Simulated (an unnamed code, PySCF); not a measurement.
Pulling on the O8–H9 bond in CH7BO (SMILES BC.O) (multiplicity 1 held, fragments rigid). Energies count from the point at 0.967 Å.
Geometry at that point (charge 0, multiplicity 1):
```xyz
10

B      0.6723    -0.2446    -0.2317
H      1.3179    -0.9794     0.4684
H      1.3260     0.5245    -0.8949
C     -0.6425    -0.8307    -0.9008
H     -1.2709    -0.0731    -1.3842
H     -1.2691    -1.3956    -0.2049
H     -0.3490    -1.5258    -1.6952
O      0.0480     0.8538     1.0272
H     -0.4528     1.5601     0.5970
H      0.8072     1.2659     1.4600
```

U- levels take the lowest unrestricted solution at each point, which mixes spins at long bonds. Active spaces are followed from a long bond inwards. Left out are points that failed, MP2 points in a non-variational dive below the minimum, coupled-cluster points behind a sign of a changed root (a jump of the amplitudes, or a one-step jump against full CI or MRCI), small-basis points behind a change of solution, and semi-empirical points at long bonds. Levels need not reach the same state.

Frozen-core correlation. Rows in 3-21G, 6-31G* carry no dispersion term and start afresh at each structure (6-31G* with six Cartesian d functions). MP2/6-31G* freezes PySCF's default core.

Codes used: unnamed code (Gaussian basis) for Hartree–Fock, density functionals and correlated methods; PySCF for 3-21G rows, 6-31G* rows. Each number belongs to the level named beside it.

Energies in kJ/mol.

| R (Å) | R-HF/3-21G | U-B3LYP/6-31G* | U-wB97X-V/cc-pVTZ | R-MP2/6-31G* | SC-NEVPT2 on CASSCF(4,3)/cc-pVTZ |
|---|---|---|---|---|---|
| 0.773 | 157 | 156 | 146 | 162 | 157 |
| 0.870 | 32 | 32 | 28 | ? | 37 |
| 0.967 | 0 | 0 | 0 | 0 | 0 |
| 1.064 | 18 | 16 | 20 | 16 | 16 |
| 1.160 | 62 | 56 | 64 | 56 | 58 |
| 1.305 | 151 | 133 | 148 | 134 | 140 |
| 1.450 | 250 | 212 | 236 | 216 | 225 |
| 1.692 | 408 | 327 | 369 | 336 | 349 |
| 1.934 | 544 | 392 | 442 | 429 | 434 |
| 2.224 | 675 | 425 | 473 | 503 | 488 |
| 2.610 | 803 | 440 | 483 | ? | 512 |
| 3.094 | 906 | left out | 485 | 547 | 518 |

Task: What belongs in the gaps?

Result: 
- 2.610, R-MP2/6-31G*: 548
- 0.870, R-MP2/6-31G*: 34

Doubts at one or more of the structures used: a restricted determinant that unrestricted orbitals would lower (R-HF/3-21G, R-MP2/6-31G*); a spin-contaminated determinant (U-B3LYP/6-31G*, U-wB97X-V/cc-pVTZ); active orbitals that take no part (SC-NEVPT2 on CASSCF(4,3)/cc-pVTZ).

The unnamed code is a quantum-chemistry and plane-wave program.
